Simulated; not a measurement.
Values are calculated unless marked as measured or tabulated.
The berkelium ion Bk2+, configuration [Rn] 5f(up 6, down 3) (spins set by hand, not the high-spin state).

Code: a radial shooting solver on a logarithmic mesh with Libxc functionals. Model: scalar-relativistic Kohn-Sham, PBEsol, spin-polarised, spherical densities, finite nucleus; Fermi nuclear charge, rms radius 5.82 fm (estimated from 0.836 A^(1/3) + 0.57 fm).

Energy parts (hartree):
total: -32039.9444
kinetic: 38526.3061
electron-nucleus: -81847.0798
Hartree: 11792.9334
exchange-correlation: -512.1041

Orbitals (lengths in bohr, moments of r in powers of bohr):
orbital,occ.,eigenvalue (hartree),<r>
1s up,1,-4852.038,0.01260
1s down,1,-4852.038,0.01260
2s up,1,-926.5752,0.05286
2s down,1,-926.5746,0.05286
2p up,3,-755.2597,0.05000
2p down,3,-755.2592,0.05000
3s up,1,-238.2583,0.1365
3s down,1,-238.2452,0.1365
3p up,3,-191.2781,0.1420
3p down,3,-191.2643,0.1420
3d up,5,-153.6770,0.1295
3d down,5,-153.6660,0.1295
4s up,1,-62.89226,0.2940
4s down,1,-62.88342,0.2940
4p up,3,-47.57211,0.3189
4p down,3,-47.56444,0.3189
4d up,5,-33.26887,0.3299
4d down,5,-33.26036,0.3299
4f up,7,-18.52765,0.3215
4f down,7,-18.51468,0.3214
5s up,1,-14.66755,0.6015
5s down,1,-14.62645,0.6009
5p up,3,-9.80775,0.6801
5p down,3,-9.75531,0.6792
5d up,5,-5.00130,0.7900
5d down,5,-4.93935,0.7891
5f up,6,-0.67483,1.213
5f down,3,-0.61502,1.235
6s up,1,-2.54285,1.327
6s down,1,-2.48538,1.333
6p up,3,-1.41109,1.664
6p down,3,-1.36923,1.679

The highest occupied level is 5f down at -16.736 eV. The electron density at the nucleus is 1.053e+07 e/bohr^3 (large components only). The density falls to 0.001 e/bohr^3 at r = 3.60 bohr. Summed over all electrons, <r^2> = 54.68 bohr^2, which gives a Langevin (diamagnetic) susceptibility term of -43.3 x 10^-6 cm^3/mol. Spin moment in Bohr magnetons: 3.

The calculation behind this took 0.37 s of wall time on one thread (processor not recorded).
